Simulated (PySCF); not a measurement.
PySCF job for FeF3, SMILES [F][Fe]([F])[F] (connectivity only; charge and spin as stated), neutral, multiplicity 6, PBE0/def2-TZVPD. Geometry optimised at PBE0-D3(BJ)/def2-SVP. The multiplicity is an assumed one; other spin states were not compared. The isomer is the one that the SMILES or the coordinates give; other isomers of the formula were not compared.

```python
import numpy as np
from pyscf import gto, scf, dft, lo
from pyscf.data import radii
from pyscf.prop.polarizability import uks as pol

mol = gto.M(
    atom='''
    Fe    0.00000000    0.00000000    0.00000000
    F     1.74813104   -0.00000000    0.00000000
    F    -0.87406552   -1.51392589    0.00000000
    F    -0.87406552    1.51392589   -0.00000000
    ''',
    basis='def2-TZVPD',
    charge=0,
    spin=5,
    max_memory=1600,
    verbose=4,
)
mf = dft.UKS(mol, xc='pbe0').density_fit(auxbasis='def2-universal-jkfit')
mf.grids.level = 3
mf.conv_tol = 1e-10
mf.max_cycle = 100
mf.kernel()
fine, coarse = mf.grids, dft.Grids(mol).set(level=1).build(with_non0tab=True)
for _ in range(3):  # follow internal instabilities
    mf.grids = coarse
    mo, _, stable, _ = mf.stability(return_status=True, nroots=4)
    mf.grids = fine
    if stable:
        break
    mf.kernel(mf.make_rdm1(mo, mf.mo_occ))
mf.analyze()

# [left out here: the lines that compute and print the populations, bond orders and multipoles]
```

Program output:

```
PySCF version 2.14.0

[INPUT] verbose = 4
[INPUT] num. atoms = 4
[INPUT] num. electrons = 53
[INPUT] charge = 0
[INPUT] spin (= nelec alpha-beta = 2S) = 5
[INPUT] symmetry False subgroup None
[INPUT] Mole.unit = angstrom
[INPUT] Symbol           X                Y                Z      unit          X                Y                Z       unit  Magmom
[INPUT]  1 Fe     0.000000000000   0.000000000000   0.000000000000 AA    0.000000000000   0.000000000000   0.000000000000 Bohr   0.0
[INPUT]  2 F      1.748131040000   0.000000000000   0.000000000000 AA    3.303488895451   0.000000000000   0.000000000000 Bohr   0.0
[INPUT]  3 F     -0.874065520000  -1.513925890000   0.000000000000 AA   -1.651744447726  -2.860905304988   0.000000000000 Bohr   0.0
[INPUT]  4 F     -0.874065520000   1.513925890000   0.000000000000 AA   -1.651744447726   2.860905304988   0.000000000000 Bohr   0.0

nuclear repulsion = 254.971680550483
number of shells = 58
number of NR pGTOs = 260
number of NR cGTOs = 168
basis = def2-TZVPD
ecp = {}


[settings echo left out]
init E= -1561.64899652074

WARN: alpha nocc = 29  HOMO 0.103259889265002 >= LUMO 0.10326000618235

  beta  nocc = 24  HOMO = -0.46903731223417  LUMO = 0.0045793899148283

WARN: HOMO 0.103259889265002 >= LUMO 0.0045793899148283

cycle= 1 E= -1548.59480565275  delta_E= 13.1  |g|=  4.6  |ddm|= 11.8
  alpha nocc = 29  HOMO = -1.17750429062509  LUMO = -0.93804930466223
  beta  nocc = 24  HOMO = -1.5930430036231  LUMO = -1.30095513624815

WARN: HOMO -1.17750429062509 >= LUMO -1.30095513624815

cycle= 2 E= -1476.5308844293  delta_E= 72.1  |g|=   16  |ddm|= 15.4
  alpha nocc = 29  HOMO = -0.990943703236788  LUMO = -0.907862651571724
  beta  nocc = 24  HOMO = -1.16566803739887  LUMO = -1.02514785087486

WARN: HOMO -0.990943703236788 >= LUMO -1.02514785087486

cycle= 3 E= -1526.9510409504  delta_E= -50.4  |g|= 11.7  |ddm|= 6.15
  alpha nocc = 29  HOMO = -0.95584123095303  LUMO = -0.800965486064553
  beta  nocc = 24  HOMO = -1.04246616800404  LUMO = -0.922376720305737
  HOMO = -0.955841230953  LUMO = -0.922376720306  gap/eV = 0.91062
cycle= 4 E= -1535.79533548761  delta_E= -8.84  |g|= 10.3  |ddm|=  1.5
  alpha nocc = 29  HOMO = -0.883065511707367  LUMO = -0.61059065444045
  beta  nocc = 24  HOMO = -0.904280661625404  LUMO = -0.858071013915705
  HOMO = -0.883065511707  LUMO = -0.858071013916  gap/eV = 0.68013
cycle= 5 E= -1548.11017826032  delta_E= -12.3  |g|= 7.47  |ddm|=  2.9
  alpha nocc = 29  HOMO = -0.70484018343924  LUMO = -0.533008365414524
  beta  nocc = 24  HOMO = -0.82343799360054  LUMO = -0.811864381666947

WARN: HOMO -0.70484018343924 >= LUMO -0.811864381666947

cycle= 6 E= -1549.05207189007  delta_E= -0.942  |g|= 6.99  |ddm|= 1.34
  alpha nocc = 29  HOMO = -0.806595225821759  LUMO = -0.493583012508751
  beta  nocc = 24  HOMO = -0.81885310855539  LUMO = -0.763794563314605
  HOMO = -0.806595225822  LUMO = -0.763794563315  gap/eV = 1.16467
cycle= 7 E= -1550.73742384216  delta_E= -1.69  |g|= 6.59  |ddm|= 1.29
  alpha nocc = 29  HOMO = -0.766286346172595  LUMO = -0.328838034236028
  beta  nocc = 24  HOMO = -0.770099337453718  LUMO = -0.75893444591335
  HOMO = -0.766286346173  LUMO = -0.758934445913  gap/eV = 0.20006
cycle= 8 E= -1554.49355327303  delta_E= -3.76  |g|= 5.42  |ddm|= 1.41
  alpha nocc = 29  HOMO = -0.799457185781667  LUMO = -0.302638437429103
  beta  nocc = 24  HOMO = -0.728318278525005  LUMO = -0.708548347079747
  HOMO = -0.728318278525  LUMO = -0.70854834708  gap/eV = 0.53797
cycle= 9 E= -1555.50668405457  delta_E= -1.01  |g|= 5.14  |ddm|= 0.654
  alpha nocc = 29  HOMO = 0.0908729821541328  LUMO = 0.110913587216655
  beta  nocc = 24  HOMO = -0.197667132840218  LUMO = 0.0192157142554808

WARN: HOMO 0.0908729821541328 >= LUMO 0.0192157142554808

cycle= 10 E= -1542.14965737661  delta_E= 13.4  |g|= 6.86  |ddm|= 11.2
  alpha nocc = 29  HOMO = -0.42895276931063  LUMO = -0.122535513389678
  beta  nocc = 24  HOMO = -0.491185238639704  LUMO = -0.45272325430526

WARN: HOMO -0.42895276931063 >= LUMO -0.45272325430526

cycle= 11 E= -1562.78740947265  delta_E= -20.6  |g|= 0.589  |ddm|= 11.1
  alpha nocc = 29  HOMO = -0.274936398520788  LUMO = 0.0164149197400876
  beta  nocc = 24  HOMO = -0.3510722131548  LUMO = -0.0829590459543498
  HOMO = -0.274936398521  LUMO = -0.0829590459543  gap/eV = 5.22397
cycle= 12 E= -1562.91239019329  delta_E= -0.125  |g|= 0.455  |ddm|= 0.553
  alpha nocc = 29  HOMO = -0.359564118174778  LUMO = -0.00899786249740718
  beta  nocc = 24  HOMO = -0.396597361135834  LUMO = -0.156750351178456
  HOMO = -0.359564118175  LUMO = -0.156750351178  gap/eV = 5.51884
cycle= 13 E= -1562.95842323849  delta_E= -0.046  |g|= 0.226  |ddm|= 0.131
  alpha nocc = 29  HOMO = -0.373138981760548  LUMO = -0.0155114961743136
  beta  nocc = 24  HOMO = -0.398148693114467  LUMO = -0.184634299054788
  HOMO = -0.373138981761  LUMO = -0.184634299055  gap/eV = 5.12947
cycle= 14 E= -1562.97219004737  delta_E= -0.0138  |g|= 0.0908  |ddm|= 0.116
[...]
pop of  0 Fe 4s        0.15371 | 0.10472
pop of  0 Fe 5s        0.00481 | 0.00221
pop of  0 Fe 6s        0.00252 | 0.00123
pop of  0 Fe 2px       0.99998 | 0.99999
pop of  0 Fe 2py       0.99998 | 0.99999
pop of  0 Fe 2pz       0.99998 | 0.99999
pop of  0 Fe 3px       0.99983 | 0.99992
pop of  0 Fe 3py       0.99983 | 0.99992
pop of  0 Fe 3pz       0.99991 | 0.99999
pop of  0 Fe 4px       0.00415 | 0.00294
pop of  0 Fe 4py       0.00415 | 0.00294
pop of  0 Fe 4pz       0.00507 | 0.00547
pop of  0 Fe 5px       0.00258 | 0.00147
pop of  0 Fe 5py       0.00258 | 0.00147
pop of  0 Fe 5pz       0.00083 | 0.00045
pop of  0 Fe 6px       0.00010 | 0.00015
pop of  0 Fe 6py       0.00010 | 0.00015
pop of  0 Fe 6pz       0.00061 | 0.00057
pop of  0 Fe 3dxy      0.99030 | 0.22390
pop of  0 Fe 3dyz      0.99310 | 0.13317
pop of  0 Fe 3dz^2     0.97860 | 0.08507
pop of  0 Fe 3dxz      0.99310 | 0.13318
pop of  0 Fe 3dx2-y2    0.99030 | 0.22390
pop of  0 Fe 4dxy      0.00496 | 0.00139
pop of  0 Fe 4dyz      0.00554 | 0.00124
pop of  0 Fe 4dz^2     0.00356 | 0.00006
pop of  0 Fe 4dxz      0.00554 | 0.00124
pop of  0 Fe 4dx2-y2    0.00496 | 0.00139
pop of  0 Fe 5dxy      0.00014 | 0.00040
pop of  0 Fe 5dyz      0.00012 | 0.00005
pop of  0 Fe 5dz^2     0.00011 | 0.00009
pop of  0 Fe 5dxz      0.00012 | 0.00005
pop of  0 Fe 5dx2-y2    0.00014 | 0.00040
pop of  0 Fe 6dxy      0.00040 | 0.00033
pop of  0 Fe 6dyz      0.00011 | 0.00024
pop of  0 Fe 6dz^2     0.00014 | 0.00002
pop of  0 Fe 6dxz      0.00011 | 0.00024
pop of  0 Fe 6dx2-y2    0.00040 | 0.00033
pop of  0 Fe 4f-3      0.00012 | 0.00013
pop of  0 Fe 4f-2      0.00004 | 0.00004
pop of  0 Fe 4f-1      0.00004 | 0.00004
pop of  0 Fe 4f+0      0.00004 | 0.00005
pop of  0 Fe 4f+1      0.00004 | 0.00004
pop of  0 Fe 4f+2      0.00004 | 0.00004
pop of  0 Fe 4f+3      0.00010 | 0.00013
pop of  1 F 1s        0.99998 | 0.99999
pop of  1 F 2s        0.97607 | 0.96856
pop of  1 F 3s        0.00283 | 0.00097
pop of  1 F 4s        0.00013 | 0.00011
pop of  1 F 5s        0.00036 | 0.00007
pop of  1 F 6s        0.00030 | 0.00004
pop of  1 F 2px       0.96381 | 0.86616
pop of  1 F 2py       0.99553 | 0.93659
pop of  1 F 2pz       0.99276 | 0.90259
pop of  1 F 3px       0.00179 | 0.00110
pop of  1 F 3py       0.00200 | 0.00218
pop of  1 F 3pz       0.00285 | 0.00251
pop of  1 F 4px       0.00138 | 0.00064
pop of  1 F 4py       0.00018 | 0.00016
pop of  1 F 4pz       0.00010 | 0.00013
pop of  1 F 5px       0.00083 | 0.00036
pop of  1 F 5py       0.00031 | 0.00023
pop of  1 F 5pz       0.00027 | 0.00019
pop of  1 F 3dxy      0.00082 | 0.00104
pop of  1 F 3dyz      0.00001 | 0.00000
pop of  1 F 3dz^2     0.00037 | 0.00040
pop of  1 F 3dxz      0.00093 | 0.00120
pop of  1 F 3dx2-y2    0.00121 | 0.00131
pop of  1 F 4dxy      0.00059 | 0.00065
pop of  1 F 4dyz      0.00007 | 0.00000
pop of  1 F 4dz^2     0.00025 | 0.00013
pop of  1 F 4dxz      0.00079 | 0.00080
pop of  1 F 4dx2-y2    0.00062 | 0.00048
pop of  1 F 5dxy      0.00051 | 0.00047
pop of  1 F 5dyz      0.00014 | 0.00000
pop of  1 F 5dz^2     0.00030 | 0.00003
pop of  1 F 5dxz      0.00066 | 0.00057
pop of  1 F 5dx2-y2    0.00032 | 0.00016
pop of  1 F 4f-3      0.00001 | 0.00001
pop of  1 F 4f-2      0.00000 | 0.00000
pop of  1 F 4f-1      0.00000 | 0.00000
pop of  1 F 4f+0      0.00000 | 0.00000
pop of  1 F 4f+1      0.00000 | 0.00001
pop of  1 F 4f+2      0.00001 | 0.00001
pop of  1 F 4f+3      0.00001 | 0.00001
pop of  2 F 1s        0.99998 | 0.99999
pop of  2 F 2s        0.97607 | 0.96856
pop of  2 F 3s        0.00283 | 0.00097
pop of  2 F 4s        0.00013 | 0.00011
pop of  2 F 5s        0.00036 | 0.00007
pop of  2 F 6s        0.00030 | 0.00004
pop of  2 F 2px       0.98760 | 0.91898
pop of  2 F 2py       0.97174 | 0.88377
pop of  2 F 2pz       0.99276 | 0.90259
pop of  2 F 3px       0.00195 | 0.00191
pop of  2 F 3py       0.00185 | 0.00137
pop of  2 F 3pz       0.00285 | 0.00251
pop of  2 F 4px       0.00048 | 0.00028
pop of  2 F 4py       0.00108 | 0.00052
pop of  2 F 4pz       0.00010 | 0.00013
pop of  2 F 5px       0.00044 | 0.00026
pop of  2 F 5py       0.00070 | 0.00033
pop of  2 F 5pz       0.00027 | 0.00019
pop of  2 F 3dxy      0.00111 | 0.00125
pop of  2 F 3dyz      0.00070 | 0.00090
pop of  2 F 3dz^2     0.00037 | 0.00040
pop of  2 F 3dxz      0.00024 | 0.00030
pop of  2 F 3dx2-y2    0.00091 | 0.00111
pop of  2 F 4dxy      0.00061 | 0.00052
pop of  2 F 4dyz      0.00061 | 0.00060
pop of  2 F 4dz^2     0.00025 | 0.00013
pop of  2 F 4dxz      0.00025 | 0.00020
pop of  2 F 4dx2-y2    0.00060 | 0.00061
pop of  2 F 5dxy      0.00037 | 0.00024
pop of  2 F 5dyz      0.00053 | 0.00043
pop of  2 F 5dz^2     0.00030 | 0.00003
pop of  2 F 5dxz      0.00027 | 0.00014
pop of  2 F 5dx2-y2    0.00046 | 0.00039
pop of  2 F 4f-3      0.00001 | 0.00001
pop of  2 F 4f-2      0.00000 | 0.00001
pop of  2 F 4f-1      0.00000 | 0.00000
pop of  2 F 4f+0      0.00000 | 0.00000
pop of  2 F 4f+1      0.00000 | 0.00000
pop of  2 F 4f+2      0.00000 | 0.00000
pop of  2 F 4f+3      0.00001 | 0.00001
pop of  3 F 1s        0.99998 | 0.99999
pop of  3 F 2s        0.97607 | 0.96856
pop of  3 F 3s        0.00283 | 0.00097
pop of  3 F 4s        0.00013 | 0.00011
pop of  3 F 5s        0.00036 | 0.00007
pop of  3 F 6s        0.00030 | 0.00004
pop of  3 F 2px       0.98760 | 0.91898
pop of  3 F 2py       0.97174 | 0.88377
pop of  3 F 2pz       0.99276 | 0.90259
pop of  3 F 3px       0.00195 | 0.00191
pop of  3 F 3py       0.00185 | 0.00137
pop of  3 F 3pz       0.00285 | 0.00251
pop of  3 F 4px       0.00048 | 0.00028
pop of  3 F 4py       0.00108 | 0.00052
pop of  3 F 4pz       0.00010 | 0.00013
pop of  3 F 5px       0.00044 | 0.00026
pop of  3 F 5py       0.00070 | 0.00033
pop of  3 F 5pz       0.00027 | 0.00019
pop of  3 F 3dxy      0.00111 | 0.00125
pop of  3 F 3dyz      0.00070 | 0.00090
pop of  3 F 3dz^2     0.00037 | 0.00040
pop of  3 F 3dxz      0.00024 | 0.00030
pop of  3 F 3dx2-y2    0.00091 | 0.00111
pop of  3 F 4dxy      0.00061 | 0.00052
pop of  3 F 4dyz      0.00061 | 0.00060
pop of  3 F 4dz^2     0.00025 | 0.00013
pop of  3 F 4dxz      0.00025 | 0.00020
pop of  3 F 4dx2-y2    0.00060 | 0.00061
pop of  3 F 5dxy      0.00037 | 0.00024
pop of  3 F 5dyz      0.00053 | 0.00043
pop of  3 F 5dz^2     0.00030 | 0.00003
pop of  3 F 5dxz      0.00027 | 0.00014
pop of  3 F 5dx2-y2    0.00046 | 0.00039
pop of  3 F 4f-3      0.00001 | 0.00001
pop of  3 F 4f-2      0.00000 | 0.00001
pop of  3 F 4f-1      0.00000 | 0.00000
pop of  3 F 4f+0      0.00000 | 0.00000
pop of  3 F 4f+1      0.00000 | 0.00000
pop of  3 F 4f+2      0.00000 | 0.00000
pop of  3 F 4f+3      0.00001 | 0.00001
In total            29.00000 | 24.00000
 [note: PySCF takes these on meta-Lowdin orbitals]
 ** Mulliken atomic charges   ( Nelec_alpha | Nelec_beta ) **
charge of  0Fe =      1.91695  (    14.15270      9.93036 )
charge of  1F =     -0.63898  (     4.94910      4.68988 )
charge of  2F =     -0.63898  (     4.94910      4.68988 )
charge of  3F =     -0.63898  (     4.94910      4.68988 )
Dipole moment(X, Y, Z, Debye): -0.00001,  0.00000,  0.00000
Mulliken charges [ 1.9555 -0.6518 -0.6518 -0.6518] spin [4.3483 0.2172 0.2172 0.2172]
lowdin charges [ 1.2903 -0.4301 -0.4301 -0.4301] spin [4.2267 0.2578 0.2578 0.2578]
meta_lowdin charges [ 1.9169 -0.639  -0.639  -0.639 ] spin [4.2223 0.2592 0.2592 0.2592]
bond order Fe1-F2: Mayer 0.569, Wiberg (Lowdin) 1.383
bond order Fe1-F3: Mayer 0.569, Wiberg (Lowdin) 1.383
bond order F2-F3: Mayer 0.011, Wiberg (Lowdin) 0.116
bond order Fe1-F4: Mayer 0.569, Wiberg (Lowdin) 1.383
bond order F2-F4: Mayer 0.011, Wiberg (Lowdin) 0.116
bond order F3-F4: Mayer 0.011, Wiberg (Lowdin) 0.116
dipole / D [-0.  0.  0.] traceless quadrupole (Buckingham) / D A [[-4.991  -0.     -0.    ]
 [-0.     -4.9911  0.    ]
 [-0.      0.      9.9821]]
ESP charges [ 1.2844 -0.4274 -0.4285 -0.4285]
Isotropic polarizability 29.2425577502
Polarizability anisotropy 13.537563917
```

The run converged.

Cost: very roughly 3 core-minutes.
